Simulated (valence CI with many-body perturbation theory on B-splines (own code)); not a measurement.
**Forbidden lines of Ac5+**

Calculated by valence CI with perturbative core correlation (CI+MBPT): six valence electrons over a frozen Dirac-Fock core [Xe] 4f14 5d10, radial functions for each j: 9 s, 9 p, 8 d, 6 f, 3 g, 1 h, with the one-electron correlation potential Σ1 (screened to all orders), the two-electron term Σ2, the three-electron term Σ3, Breit, model QED; selected single and double excitations, second order for the rest, scaled by the run's own slope (own B-spline code, finite nucleus).

With an open or low-lying f shell, different configurations can be misplaced against each other by up to about 5,000 cm⁻¹. No measured spectrum was set against this ion. As an estimate, levels hold to about 250 cm⁻¹ or 0.2 % of their energy and the worst to 1 %, as in measured heavy ions of charge 2 to 7; those with d or f electrons hold less well. Among the levels kept, up to 710 cm⁻¹ of a level comes from second order outside the variational space, and about a tenth of that is noise between levels of different J, which matters for small intervals.

Lines 1 to 49 of 49 in falling wavelength, among levels below 208030 cm⁻¹, chosen from the decays that carry over 1 % of a level's rate. Wavelengths and rates use the calculated energies, so an error of 300 cm⁻¹ moves a line at 1925 nm by 5.8 % and its rate by three times that or more. Electric multipoles are in the length gauge, E1 and E2 with the static RPA response of the core. Weak lines are less certain than strong ones. Lines between different terms over intervals too small for the method are left out, as are lines whose strength nearly cancels. The highest levels of a list are the least certain. Branching is blank where the lifetime is uncertain.

Levels are named by their leading jj configuration (3d3/2^4 stands for four electrons in 3d with j = 3/2), which in mixed levels can hold well under half, so a name can repeat and another be missing. Letters in brackets count levels of one name in rising energy.

```
λ vac (nm)                               Upper                           Lower  Type   A (s⁻¹)  Branch %
      1925      (5f7/2 6s^2 6p1/2^2 6p3/2) J=5  (5f5/2 6s^2 6p1/2^2 6p3/2) J=4    M1  2.10e+00          
     693.6          (6s^2 6p1/2^2 6p3/2^2) J=0      (6s^2 6p1/2^2 6p3/2^2) J=2    E2  6.01e-01     100.0
     235.0      (5f7/2 6s^2 6p1/2 6p3/2^2) J=5  (5f7/2 6s^2 6p1/2^2 6p3/2) J=4    M1  4.48e+02       4.7
     222.1            (6s^2 6p1/2 6p3/2^3) J=1      (6s^2 6p1/2^2 6p3/2^2) J=0    M1  7.17e+02      16.9
     213.5  (5f5/2 6s^2 6p1/2 6p3/2^2) J=2 [a]  (5f5/2 6s^2 6p1/2^2 6p3/2) J=1    M1  6.79e+02       1.7
     212.1      (5f7/2 6s^2 6p1/2 6p3/2^2) J=4  (5f7/2 6s^2 6p1/2^2 6p3/2) J=3    M1  9.83e+02       3.2
     208.7      (5f7/2 6s^2 6p1/2 6p3/2^2) J=4  (5f7/2 6s^2 6p1/2^2 6p3/2) J=5    M1  4.06e+02       1.3
     207.5  (5f5/2 6s^2 6p1/2 6p3/2^2) J=3 [a]  (5f5/2 6s^2 6p1/2^2 6p3/2) J=2    M1  6.10e+02       3.2
     200.5      (5f5/2 6s^2 6p1/2 6p3/2^2) J=4  (5f7/2 6s^2 6p1/2^2 6p3/2) J=3    M1  4.17e+02       1.0
     199.1  (5f5/2 6s^2 6p1/2 6p3/2^2) J=3 [a]  (5f5/2 6s^2 6p1/2^2 6p3/2) J=4    M1  3.96e+02       2.1
     195.4      (5f7/2 6s^2 6p1/2 6p3/2^2) J=5  (5f7/2 6s^2 6p1/2^2 6p3/2) J=5    M1  2.08e+03      21.8
     192.5      (5f5/2 6s^2 6p1/2 6p3/2^2) J=1  (5f5/2 6s^2 6p1/2^2 6p3/2) J=2    M1  1.85e+03       1.8
     191.9            (6s^2 6p1/2 6p3/2^3) J=2      (6s^2 6p1/2^2 6p3/2^2) J=0    E2  2.73e+01       1.1
     188.3      (5f7/2 6s^2 6p1/2 6p3/2^2) J=4  (5f5/2 6s^2 6p1/2^2 6p3/2) J=4    M1  1.07e+03       3.5
     185.8  (5f5/2 6s^2 6p1/2 6p3/2^2) J=3 [a]  (5f5/2 6s^2 6p1/2^2 6p3/2) J=3    M1  1.32e+03       6.9
     184.4  (5f5/2 6s^2 6p1/2 6p3/2^2) J=2 [a]  (5f5/2 6s^2 6p1/2^2 6p3/2) J=3    M1  2.01e+03       5.0
     179.1      (5f5/2 6s^2 6p1/2 6p3/2^2) J=4  (5f5/2 6s^2 6p1/2^2 6p3/2) J=4    M1  5.47e+02       1.3
     177.4      (5f7/2 6s^2 6p1/2 6p3/2^2) J=5  (5f5/2 6s^2 6p1/2^2 6p3/2) J=4    M1  2.34e+02       2.4
     168.2            (6s^2 6p1/2 6p3/2^3) J=1      (6s^2 6p1/2^2 6p3/2^2) J=2    M1  3.38e+03      79.5
     168.2            (6s^2 6p1/2 6p3/2^3) J=1      (6s^2 6p1/2^2 6p3/2^2) J=2    E2  1.57e+02       3.7
     162.7      (5f5/2 6s^2 6p1/2 6p3/2^2) J=5  (5f5/2 6s^2 6p1/2^2 6p3/2) J=4    M1  5.53e+02       1.7
     150.3            (6s^2 6p1/2 6p3/2^3) J=2      (6s^2 6p1/2^2 6p3/2^2) J=2    M1  2.26e+03      87.4
     150.3            (6s^2 6p1/2 6p3/2^3) J=2      (6s^2 6p1/2^2 6p3/2^2) J=2    E2  2.96e+02      11.5
     148.4                  (6s^2 6p3/2^4) J=0        (6s^2 6p1/2 6p3/2^3) J=2    E2  1.27e+03       9.3
     134.8      (5f5/2 6s^2 6p1/2^2 6p3/2) J=3        (6s^2 6p1/2 6p3/2^3) J=2    M1  4.05e+00       2.6
     134.8      (5f5/2 6s^2 6p1/2^2 6p3/2) J=3        (6s^2 6p1/2 6p3/2^3) J=2    E2  1.84e+00       1.2
     134.3                  (6s^2 6p3/2^4) J=0        (6s^2 6p1/2 6p3/2^3) J=1    M1  1.19e+04      87.2
     123.1      (5f5/2 6s^2 6p1/2^2 6p3/2) J=3        (6s^2 6p1/2 6p3/2^3) J=1    E2  5.28e+00       3.3
     75.90      (5f5/2 6s^2 6p1/2 6p3/2^2) J=1        (6s^2 6p1/2 6p3/2^3) J=2    E2  1.30e+03       1.3
     75.81      (5f5/2 6s^2 6p1/2^2 6p3/2) J=2      (6s^2 6p1/2^2 6p3/2^2) J=0    E2  1.02e+03      15.7
     74.69                  (6s^2 6p3/2^4) J=0      (6s^2 6p1/2^2 6p3/2^2) J=2    E2  4.74e+02       3.5
     72.03      (5f5/2 6s^2 6p1/2 6p3/2^2) J=1        (6s^2 6p1/2 6p3/2^3) J=1    E2  1.35e+03       1.4
     71.07      (5f5/2 6s^2 6p1/2^2 6p3/2) J=3      (6s^2 6p1/2^2 6p3/2^2) J=2    E2  1.47e+02      92.7
     69.30      (5f5/2 6s^2 6p1/2^2 6p3/2) J=4      (6s^2 6p1/2^2 6p3/2^2) J=2    E2  1.16e+03      99.8
     69.19  (5f5/2 6s^2 6p1/2 6p3/2^2) J=3 [b]        (6s^2 6p1/2 6p3/2^3) J=1    E2  4.95e+03       1.3
     68.34      (5f5/2 6s^2 6p1/2^2 6p3/2) J=2      (6s^2 6p1/2^2 6p3/2^2) J=2    E2  5.41e+03      83.5
     67.52      (5f5/2 6s^2 6p1/2^2 6p3/2) J=1      (6s^2 6p1/2^2 6p3/2^2) J=2    E2  2.91e+03      98.2
     67.50      (5f7/2 6s^2 6p1/2^2 6p3/2) J=2      (6s^2 6p1/2^2 6p3/2^2) J=0    E2  1.42e+04      84.5
     66.55      (5f7/2 6s^2 6p1/2^2 6p3/2) J=3      (6s^2 6p1/2^2 6p3/2^2) J=2    E2  1.32e+04      99.7
     63.24      (5f7/2 6s^2 6p1/2^2 6p3/2) J=4      (6s^2 6p1/2^2 6p3/2^2) J=2    E2  2.49e+04      99.9
     61.51      (5f7/2 6s^2 6p1/2^2 6p3/2) J=2      (6s^2 6p1/2^2 6p3/2^2) J=2    E2  2.48e+03      14.7
     55.39  (5f5/2 6s^2 6p1/2 6p3/2^2) J=2 [a]      (6s^2 6p1/2^2 6p3/2^2) J=0    E2  2.26e+03       5.7
     51.41  (5f5/2 6s^2 6p1/2 6p3/2^2) J=3 [a]      (6s^2 6p1/2^2 6p3/2^2) J=2    E2  4.45e+03      23.2
     51.30  (5f5/2 6s^2 6p1/2 6p3/2^2) J=2 [a]      (6s^2 6p1/2^2 6p3/2^2) J=2    E2  6.45e+03      16.2
     50.65      (5f7/2 6s^2 6p1/2 6p3/2^2) J=4      (6s^2 6p1/2^2 6p3/2^2) J=2    E2  2.82e+03       9.3
     50.43      (5f5/2 6s^2 6p1/2 6p3/2^2) J=1      (6s^2 6p1/2^2 6p3/2^2) J=2    E2  8.78e+03       8.8
     49.96      (5f5/2 6s^2 6p1/2 6p3/2^2) J=4      (6s^2 6p1/2^2 6p3/2^2) J=2    E2  1.22e+03       3.0
     49.02  (5f5/2 6s^2 6p1/2 6p3/2^2) J=3 [b]      (6s^2 6p1/2^2 6p3/2^2) J=2    E2  3.18e+04       8.4
     48.10  (5f5/2 6s^2 6p1/2 6p3/2^2) J=2 [b]      (6s^2 6p1/2^2 6p3/2^2) J=2    E2  5.25e+04      13.8
```

Cost: the calculation behind this took 39 min of wall time on one thread of Intel Xeon at 2.3 GHz. The host was shared, so the time is rough.
